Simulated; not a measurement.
Reactions of C2H7FSi2 (`C=C[SiH2][SiH2]F`).

Calculated with an electronic-structure code (gas phase, PBE0-D4/def2-TZVP geometries, no zero-point term in ΔE). CCSD(T)/CBS adds triple-zeta CCSD(T) − MP2 to the extrapolated MP2 energy (def2 sets, frozen cores). This one scheme is used for every species. For Ge, Se outer-core shells are correlated without core-valence functions, which leaves a few kJ/mol of doubt a bond. Scalar relativity is left out up to krypton. Each species was taken in one conformer, which may not be the lowest.

(1) Order these by ΔE at CCSD(T)/CBS, lowest first. (Best estimate.)
A. `C=C[SiH2][SiH2]F` + `O[SiH2]F` → `F[SiH2]O[SiH2]F` + `C=C[SiH3]`
B. `C=C[SiH2][SiH2]F` + `O=C(S)[SeH]` → `F[SiH2][SeH]` + `C=C[SiH2]C(=O)S`
C. `C=C[SiH2][SiH2]F` + H₂S → `F[SiH2][SiH2]S` + `C=C`
D. `C=C[SiH2][SiH2]F` + `C[SiH](O)O` → `O[SiH](O)C[SiH2]F` + `C=C[SiH3]`
E. `C=C[SiH2][SiH2]F` + `[SiH3]N[SiH](Cl)Cl` → `C=C[SiH2]N[SiH](Cl)Cl` + `F[SiH2][SiH3]`
F. `C=C[SiH2][SiH2]F` + `FCC(F)Cl` → `C=C[SiH2][SiH2]Cl` + `FCC(F)F`
G. `C=C[SiH2][SiH2]F` + `[SH][GeH3]` → `C=C[SiH2][S][GeH3]` + `F[SiH3]`
H. `C=C[SiH2][SiH2]F` + `OC(O)F` → `OC(F)O[SiH2]F` + `C=C[SiH3]`

Largest T1 diagnostic: 0.016, for `C=C[SiH2]C(=O)S`.

## Answers

(1) A (-137.5 kJ/mol), H (-119.4 kJ/mol), B (-93.7 kJ/mol), G (-80.8 kJ/mol), C (-55.8 kJ/mol), D (-30.3 kJ/mol), E (-9.8 kJ/mol), F (+23.3 kJ/mol).

Wall-clock times of runs on species here: PBE0-D4/def2-TZVP vibrational analysis (19 runs), 2.9 s to 3.5 min each. They ran on 2 to 4 threads of various AMD EPYC, Arm Neoverse and Intel Xeon processors (where recorded), plus one NVIDIA H100 GPU for one of the runs. Some shared hosts and GPUs; development build.
